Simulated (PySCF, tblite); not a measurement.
Compound: C6H13N.
SMILES with atom numbers: `[CH3:1][CH2:2][C@H:3]([CH3:4])[N:5]1[CH2:6][CH2:7]1` (hydrogens: H8, H9, H10 on C1; H11, H12 on C2; H13 on C3; H14, H15, H16 on C4; H17, H18 on C6; H19, H20 on C7)

Computed with GFN2-xTB (tblite), gas phase: nudged elastic band of 9 images (0 to 8), spring 0.2 eV/Å², climbing image at the end, force threshold 0.05 eV/Å. The top image wasn't refined or checked by frequencies; at this threshold it can lie a kcal/mol or more above the true saddle point of the method.

Path: rotation about C3–N5 (sp3 carbon bound to nitrogen, tertiary amine nitrogen), followed by the dihedral C2–C3–N5–C6.

Image 0 (start, dihedral -83°):
```
atom  x, y, z in Å
C1     -2.356   -0.878    0.253
C2     -0.990   -0.866   -0.422
C3     -0.066    0.242    0.094
C4     -0.574    1.635   -0.265
N5      1.234    0.065   -0.522
C6      2.153   -0.874    0.064
C7      2.390    0.583    0.159
H8     -2.925   -1.745   -0.075
H9     -2.249   -0.930    1.335
H10    -2.924    0.014    0.004
H11    -0.496   -1.825   -0.252
H12    -1.106   -0.743   -1.500
H13     0.004    0.160    1.197
H14     0.158    2.385    0.029
H15    -0.726    1.706   -1.338
H16    -1.509    1.847    0.246
H17     2.723   -1.468   -0.636
H18     1.860   -1.399    0.969
H19     2.259    1.053    1.129
H20     3.134    1.050   -0.472
```

Image 8 (end, +0.095 eV, dihedral 29°):
```
atom  x, y, z in Å
C1     -2.180   -0.771    0.688
C2     -0.763   -0.788    0.128
C3     -0.101    0.601    0.168
C4     -0.675    1.516   -0.915
N5      1.342    0.638    0.014
C6      2.077   -0.345   -0.732
C7      2.230   -0.229    0.736
H8     -2.608   -1.771    0.656
H9     -2.179   -0.433    1.722
H10    -2.822   -0.111    0.111
H11    -0.171   -1.492    0.718
H12    -0.788   -1.149   -0.902
H13    -0.296    1.050    1.152
H14    -0.173    2.478   -0.881
H15    -0.512    1.077   -1.897
H16    -1.740    1.671   -0.770
H17     2.847    0.051   -1.381
H18     1.570   -1.219   -1.125
H19     1.831   -1.020    1.362
H20     3.107    0.257    1.145
```

**Question.** What do the inner images look like?

**Answer.** 
Image 1: +0.022 eV, dihedral -70°
```
atom  x, y, z in Å
C1     -2.305   -0.883    0.307
C2     -0.946   -0.848   -0.380
C3     -0.066    0.318    0.084
C4     -0.624    1.669   -0.359
N5      1.253    0.173   -0.502
C6      2.105   -0.895   -0.050
C7      2.404    0.512    0.290
H8     -2.833   -1.797    0.045
H9     -2.190   -0.856    1.389
H10    -2.920   -0.040    0.004
H11    -0.420   -1.782   -0.170
H12    -1.071   -0.780   -1.462
H13    -0.011    0.299    1.190
H14     0.080    2.459   -0.108
H15    -0.770    1.672   -1.435
H16    -1.571    1.874    0.133
H17     2.667   -1.397   -0.826
H18     1.763   -1.544    0.749
H19     2.254    0.818    1.323
H20     3.196    1.038   -0.224
```

Image 2: +0.079 eV, dihedral -56°
```
atom  x, y, z in Å
C1     -2.279   -0.869    0.356
C2     -0.912   -0.836   -0.316
C3     -0.069    0.377    0.091
C4     -0.662    1.680   -0.446
N5      1.273    0.264   -0.456
C6      2.092   -0.886   -0.179
C7      2.408    0.431    0.410
H8     -2.769   -1.819    0.154
H9     -2.181   -0.761    1.435
H10    -2.919   -0.073   -0.015
H11    -0.373   -1.746   -0.045
H12    -1.025   -0.833   -1.401
H13    -0.039    0.428    1.196
H14     0.009    2.508   -0.233
H15    -0.782    1.609   -1.524
H16    -1.627    1.882    0.010
H17     2.662   -1.254   -1.022
H18     1.730   -1.663    0.486
H19     2.235    0.551    1.477
H20     3.225    1.020    0.019
```

Image 3: +0.141 eV, dihedral -42°
```
atom  x, y, z in Å
C1     -2.267   -0.847    0.401
C2     -0.882   -0.832   -0.234
C3     -0.073    0.425    0.105
C4     -0.691    1.675   -0.526
N5      1.292    0.345   -0.400
C6      2.093   -0.847   -0.313
C7      2.402    0.338    0.513
H8     -2.730   -1.820    0.249
H9     -2.203   -0.665    1.472
H10    -2.911   -0.093   -0.043
H11    -0.341   -1.711    0.120
H12    -0.965   -0.910   -1.319
H13    -0.067    0.551    1.201
H14    -0.047    2.532   -0.346
H15    -0.777    1.538   -1.601
H16    -1.673    1.878   -0.109
H17     2.684   -1.059   -1.195
H18     1.716   -1.731    0.187
H19     2.199    0.267    1.579
H20     3.234    0.978    0.258
```

Image 4 (top): +0.176 eV, dihedral -27°
```
atom  x, y, z in Å
C1     -2.253   -0.827    0.441
C2     -0.843   -0.827   -0.138
C3     -0.075    0.475    0.120
C4     -0.714    1.663   -0.604
N5      1.312    0.426   -0.336
C6      2.088   -0.780   -0.447
C7      2.385    0.222    0.597
H8     -2.692   -1.816    0.333
H9     -2.235   -0.578    1.501
H10    -2.890   -0.115   -0.075
H11    -0.303   -1.659    0.317
H12    -0.884   -1.002   -1.215
H13    -0.092    0.680    1.202
H14    -0.097    2.545   -0.457
H15    -0.768    1.463   -1.670
H16    -1.712    1.863   -0.223
H17     2.711   -0.837   -1.330
H18     1.681   -1.735   -0.137
H19     2.142   -0.033    1.625
H20     3.235    0.883    0.490
```

Image 5: +0.170 eV, dihedral -12°
```
atom  x, y, z in Å
C1     -2.230   -0.815    0.482
C2     -0.802   -0.815   -0.048
C3     -0.076    0.524    0.132
C4     -0.729    1.648   -0.676
N5      1.330    0.499   -0.267
C6      2.073   -0.699   -0.555
C7      2.354    0.099    0.657
H8     -2.644   -1.819    0.412
H9     -2.255   -0.508    1.526
H10    -2.864   -0.148   -0.095
H11    -0.252   -1.592    0.489
H12    -0.805   -1.071   -1.110
H13    -0.117    0.803    1.196
H14    -0.140    2.554   -0.561
H15    -0.753    1.391   -1.731
H16    -1.741    1.840   -0.329
H17     2.735   -0.630   -1.408
H18     1.623   -1.677   -0.432
H19     2.063   -0.314    1.619
H20     3.224    0.741    0.693
```

Image 6: +0.138 eV, dihedral 3°
```
atom  x, y, z in Å
C1     -2.201   -0.806    0.537
C2     -0.764   -0.795    0.033
C3     -0.077    0.573    0.145
C4     -0.731    1.625   -0.753
N5      1.345    0.564   -0.181
C6      2.059   -0.596   -0.645
C7      2.305   -0.036    0.702
H8     -2.585   -1.825    0.520
H9     -2.256   -0.438    1.560
H10    -2.843   -0.196   -0.092
H11    -0.197   -1.522    0.620
H12    -0.747   -1.112   -1.013
H13    -0.154    0.921    1.185
H14    -0.173    2.554   -0.672
H15    -0.711    1.305   -1.791
H16    -1.759    1.805   -0.452
H17     2.769   -0.410   -1.439
H18     1.566   -1.559   -0.716
H19     1.956   -0.596    1.564
H20     3.193    0.554    0.886
```

Image 7: +0.109 eV, dihedral 18°
```
atom  x, y, z in Å
C1     -2.187   -0.793    0.595
C2     -0.743   -0.779    0.110
C3     -0.083    0.607    0.170
C4     -0.712    1.583   -0.825
N5      1.352    0.614   -0.075
C6      2.054   -0.466   -0.715
C7      2.260   -0.165    0.719
H8     -2.545   -1.819    0.647
H9     -2.266   -0.353    1.587
H10    -2.834   -0.246   -0.085
H11    -0.169   -1.469    0.735
H12    -0.710   -1.145   -0.919
H13    -0.211    1.016    1.182
H14    -0.181    2.530   -0.779
H15    -0.632    1.195   -1.837
H16    -1.759    1.753   -0.589
H17     2.801   -0.163   -1.436
H18     1.536   -1.381   -0.977
H19     1.871   -0.863    1.454
H20     3.154    0.355    1.035
```

The largest changes of bonds and angles from start to top: C3–N5 1.450 → 1.461 Å, C3–H13 1.108 → 1.102 Å, C3–C4 1.526 → 1.531 Å, C6–H18 1.087 → 1.083 Å, C3–N5–C6 118.7 → 124.3°, C2–C3–N5 108.0 → 113.3°, C3–N5–C7 118.4 → 120.8°. GFN2-xTB torsional profiles can miss by a kcal/mol or more and can put conformers in the wrong order.

**Question.** What do single points at PBE0/pcSseg-1 (PySCF, no dispersion term) give on some images?

**Answer.** 
```
image  GFN2-xTB E (eV)  DFT E (eV)  HOMO (eV)  LUMO (eV)  dipole (D)
    0            0.000       0.000      -6.65       1.58        1.08
    2            0.079       0.124      -6.54       1.56        1.15
    4            0.176       0.278      -6.35       1.50        1.28
    6            0.138       0.233      -6.35       1.51        1.30
    8            0.095       0.179      -6.37       1.56        1.23
```

Energies count from image 0 at each level. At the GFN2-xTB top the DFT energy is 6.4 kcal/mol against 4.1; the geometries weren't optimised at the DFT level.

What follows is the cost of the whole band run. On one thread, AMD EPYC 7B13 (x86_64), no GPU, on a shared host, this took 3.2 s wall and 0.18 GiB of memory at its peak.
